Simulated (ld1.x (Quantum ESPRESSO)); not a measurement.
# How hard is this astatine TM potential?

astatine, norm-conserving Troullier–Martins (Kleinman–Bylander form), made with ld1.x (Quantum ESPRESSO) 7.5 (PBE, fully relativistic). Core [Xe] 4f14, reference 5d10 6s1.5 6p5.5. Waves: 6p (bound): rc 2.00 bohr; 5d (bound): rc 1.60 bohr; 6s (bound): rc 1.35 bohr. Local part: the s channel. Core correction: Bessel-smoothed model core inside 0.90 bohr.

Open shells are filled in proportion to 2j + 1 (rel_dist='average').

The pseudo-atom Hamiltonian at the reference potential is diagonalised in spherical Bessel functions j_l(qr) that vanish at 20 bohr, with q² up to the cutoff. All-electron valence levels (Ry): 6p1/2 -0.6775, 6p3/2 -0.4542, 5d3/2 -3.1211, 5d5/2 -2.8328, 6s -1.4482.

Q: How do the lowest levels (Ry) of each channel move with the cutoff, and are there ghosts?

A:

```json
{"cutoff (Ry)": "8", "p1/2 #1": "-0.5892", "p3/2 #1": "-0.4373", "d3/2 #1": "-0.3263", "d5/2 #1": "-0.3350", "s #1": "-1.1936", "f #1": "0.1132", "Σ f·Δε (mRy)": "26771.9"}
{"cutoff (Ry)": "15", "p1/2 #1": "-0.6713", "p3/2 #1": "-0.4507", "d3/2 #1": "-0.9991", "d5/2 #1": "-1.0135", "s #1": "-1.2502", "f #1": "0.1132", "Σ f·Δε (mRy)": "19725.8"}
{"cutoff (Ry)": "21", "p1/2 #1": "-0.6760", "p3/2 #1": "-0.4516", "d3/2 #1": "-1.7850", "d5/2 #1": "-1.7535", "s #1": "-1.2812", "f #1": "0.1132", "Σ f·Δε (mRy)": "12084.0"}
{"cutoff (Ry)": "30", "p1/2 #1": "-0.6765", "p3/2 #1": "-0.4538", "d3/2 #1": "-2.5473", "d5/2 #1": "-2.4055", "s #1": "-1.3657", "f #1": "0.1132", "Σ f·Δε (mRy)": "4986.8"}
{"cutoff (Ry)": "45", "p1/2 #1": "-0.6775", "p3/2 #1": "-0.4540", "d3/2 #1": "-3.0640", "d5/2 #1": "-2.7975", "s #1": "-1.4385", "f #1": "0.1132", "Σ f·Δε (mRy)": "456.5"}
{"cutoff (Ry)": "60", "p1/2 #1": "-0.6775", "p3/2 #1": "-0.4542", "d3/2 #1": "-3.1186", "d5/2 #1": "-2.8317", "s #1": "-1.4406", "f #1": "0.1132", "Σ f·Δε (mRy)": "28.9"}
{"cutoff (Ry)": "80", "p1/2 #1": "-0.6775", "p3/2 #1": "-0.4542", "d3/2 #1": "-3.1209", "d5/2 #1": "-2.8326", "s #1": "-1.4420", "f #1": "0.1132", "Σ f·Δε (mRy)": "11.9"}
{"cutoff (Ry)": "100", "p1/2 #1": "-0.6775", "p3/2 #1": "-0.4542", "d3/2 #1": "-3.1210", "d5/2 #1": "-2.8328", "s #1": "-1.4432", "f #1": "0.1132", "Σ f·Δε (mRy)": "8.7"}
{"cutoff (Ry)": "140", "p1/2 #1": "-0.6775", "p3/2 #1": "-0.4542", "d3/2 #1": "-3.1211", "d5/2 #1": "-2.8329", "s #1": "-1.4465", "f #1": "0.1132", "Σ f·Δε (mRy)": "2.5"}
{"cutoff (Ry)": "200", "p1/2 #1": "-0.6775", "p3/2 #1": "-0.4542", "d3/2 #1": "-3.1211", "d5/2 #1": "-2.8329", "s #1": "-1.4479", "f #1": "0.1132", "Σ f·Δε (mRy)": "0.4"}
{"cutoff (Ry)": "260", "p1/2 #1": "-0.6775", "p3/2 #1": "-0.4542", "d3/2 #1": "-3.1211", "d5/2 #1": "-2.8329", "s #1": "-1.4481", "f #1": "0.1132", "Σ f·Δε (mRy)": "0.2"}
{"cutoff (Ry)": "400", "p1/2 #1": "-0.6775", "p3/2 #1": "-0.4542", "d3/2 #1": "-3.1211", "d5/2 #1": "-2.8329", "s #1": "-1.4482", "f #1": "0.1132", "Σ f·Δε (mRy)": "0.0"}
```

Result: no extra level below or beside the all-electron valence levels (p1/2, p3/2, d3/2, d5/2, s, f tested); 10 mRy is reached at 100 Ry and 1 mRy at 200 Ry.

The calculation behind this took 3.5 s on one thread (processor not recorded).
